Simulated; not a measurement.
Reactions of `B[CH2][Al]([OH])[Cl]`.

Isolated molecules relaxed with PBE0-D4/def2-TZVP; ΔE leaves out vibrations. CBS: MP2 limit from def2 TZ/QZ plus the TZ coupled-cluster correction, frozen cores. This one scheme is used for every species, atoms too. For atomizations the MP2-based limit and the directly extrapolated one differ by several kJ/mol either way, and by 10 to 25 for some Ge, Se and Sn compounds, so smaller differences from it don't rank the levels. DFT in def2-TZVPP. B3LYP here is the variant with VWN-RPA as its local correlation; programs differ in this. Open shells (•) are unrestricted, without spin–orbit coupling. Spin–orbit coupling would lower the free atoms: a little for Al, B, C, Cl, O. One conformer a species, not always the lowest.

| reaction | B3LYP-D4 (kcal/mol) | r2SCAN-D4 (kcal/mol) |
| --- | --- | --- |
| `B[CH2][Al]([OH])[Cl]` → Al• + B• + C• + Cl• + 5 H• + O• | 881.5 | 891.7 |
| `B[CH2][Al]([OH])[Cl]` + `FCCCl` → `[OH][Al]([F])[Cl]` + `BCCCCl` | -40.3 | -40.0 |
| `B[CH2][Al]([OH])[Cl]` + H₂ → `B[CH2][AlH][OH]` + HCl | 35.7 | 37.5 |
| `B[CH2][Al]([OH])[Cl]` + `COCC(F)(F)F` → `BOCC(F)(F)F` + `C[CH2][Al]([OH])[Cl]` | -31.9 | -30.6 |
| `B[CH2][Al]([OH])[Cl]` + `COC[SiH2]C` → `C[O][Al]([OH])[Cl]` + `BCC[SiH2]C` | -29.6 | -28.8 |
| `B[CH2][Al]([OH])[Cl]` + acetylene → `BCC#C` + `[OH][AlH][Cl]` | 13.8 | 15.3 |
| `B[CH2][Al]([OH])[Cl]` + `C=N[SiH](C)[SiH3]` → `B[SiH](C)N=C` + `[OH][Al]([Cl])[CH2][SiH3]` | 13.2 | 14.1 |

**Question.** Give the CCSD(T)/CBS values in the same order. (An estimate is asked.)

**Answer.** Computed: 885.0, -43.0, 36.2, -32.2, -31.0, 15.3, 12.0 kcal/mol.

Largest T1 diagnostic: 0.018, for Al•.

Wall times of runs on species here (2 to 16 atoms): PBE0-D4/def2-TZVPP single point (19 runs), 0.05 to 7 s each; B3LYP-D4/def2-TZVPP single point (19 runs), 0.1 to 12 s each; PBE0-D4/def2-TZVP relaxation (19 runs), 0.15 to 80 s each; PBE0-D4/def2-TZVP vibrational analysis (14 runs), 0.15 s to 5 min each. They ran on 2 to 4 threads of various AMD EPYC, Arm Neoverse and Intel Xeon processors (where recorded). Some hosts were shared with other jobs. The program was a development build.
